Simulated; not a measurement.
CN, charge +1, singlet, at a GFN2-xTB geometry (a state made from the parent by changing its charge). Base run: CCSD(T)/def2-TZVP.

Input for the program:
Input:
```yaml
crystal:
  periodic: [false, false, false]
  atoms:
    - {symbol: C, position_ang: [-0.00000000, -0.00000000, -0.59337256]}
    - {symbol: N, position_ang: [0.00000000, 0.00000000, 0.50860505]}
basis:
  gaussian:
    orbitals: def2-TZVP
total_charge: 1
magnetization: {spin_polarized: false}
correlation: {method: ccsd_t}
```

The base run was repeated with changes; each row names its change, and settings that it needs were set with it.

```tsv
change	ΔE vs base (mEh)	MP2 correlation (Eh)	CC correlation without the perturbative part (Eh)	basis functions
base	0.000	-0.36969	-0.37383	62
fitting = cc-pVTZ-JKFIT (mean field), cc-pVTZ-RIFIT (correlation)	0.044	-0.36967	-0.37393	62
diis_vectors = 4	0.000	-0.36969	-0.37383	62
electrons = all	-37.648	-0.40581	-0.41075	62
method = mp2	68.146	-0.35069	-	62
reference functional = pbe0	6.845	-	-0.38701	62
method = bccd_t	7.793	-0.36969	-0.37215	62
lower_state_search = off	0.000	-0.36969	-0.37383	62
method = ccsd	45.482	-0.36969	-0.37383	62
electrons = outside_noble_gas	0.000	-0.36969	-0.37383	62
```

The program warned in this series: the method lies far from an estimate of full CI; the state or the total is in doubt.
